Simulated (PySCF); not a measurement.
A species of formula C3H10BN has this rotational fingerprint, computed with PBE0-D3(BJ)/def2-SVP geometry optimisation, gas phase (PySCF 2.14.0):

```
Rotational constants : A = 17980, B = 1959, C = 1907 MHz
Dipole components    : |μa| = 1.40 D, |μb| = 0.85 D, |μc| = 0.81 D
Inertial defect      : -21.05 u·Å²
κ                    : -0.99
```

Question: Which structure is it? (One computed conformer of each.)
A. `[BH3-:1][NH2+:2][CH2:3][CH:4]=[CH2:5]` with B1–N2–C3–C4 179°, N2–C3–C4–C5 1°
B. `[CH3:1][CH2:2][BH:3][NH:4][CH3:5]` with C1–C2–B3–N4 -128°, C2–B3–N4–C5 -179°
C. `[BH2:1][NH:2][CH:3]([CH3:4])[CH3:5]` with B1–N2–C3–C4 117°

Answer: B. It is CCBNC, a near-prolate asymmetric top, point group C1. The candidates at the same level (rigid rotor, commonest isotopes):

```
          SMILES  A (MHz)  B (MHz)  C (MHz)  μa (D)  μb (D)  μc (D)  Δ (u·Å²)  point group                        rotor
[BH3-][NH2+]CC=C    13816     2533     2235    5.54    0.55    0.00     -9.99           Cs  near-prolate asymmetric top
         BNC(C)C     7519     3611     2782    2.10    0.00    0.79    -25.54           Cs               asymmetric top
           CCBNC    17980     1959     1907    1.40    0.85    0.81    -21.05           C1  near-prolate asymmetric top
```

`[BH3-][NH2+]CC=C` has B 29 % too high; `BNC(C)C` has B 84 % too high. No structure here is proved a minimum.

Cost: 3 timed runs behind this (PBE0-D3(BJ)/def2-SVP geometry optimisation; inputs of 15 atoms) took 31 to 58 s of wall time each, on one thread of Arm Neoverse V1 or Arm Neoverse V2. The hosts were shared with other jobs, which can slow a run.
